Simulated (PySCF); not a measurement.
TiH4, SMILES [TiH4], multiplicity 1. Heavy atoms are numbered as in [TiH4:1]. Hydrogens are named by the atom that carries them.

The structure is a stationary point at B3LYP-D3(BJ)/def2-TZVPD. The multiplicity is an assumed one; other spin states were not compared.

Computed with r2SCAN/def2-TZVPD (PySCF).

Mulliken values depend strongly on the basis, most of all with diffuse functions as here. ESP charges are fitted to the potential on shells at 1.4 to 2.0 van der Waals radii. Atomic charges (e), one atom of each kind:

```
atom        ESP fit    IAO  meta-Löwdin  Mulliken
----------  -------  -----  -----------  --------
Ti1 (TiH4)     0.94   1.16         1.01     -0.04
H on Ti1      -0.23  -0.29        -0.25      0.01
```
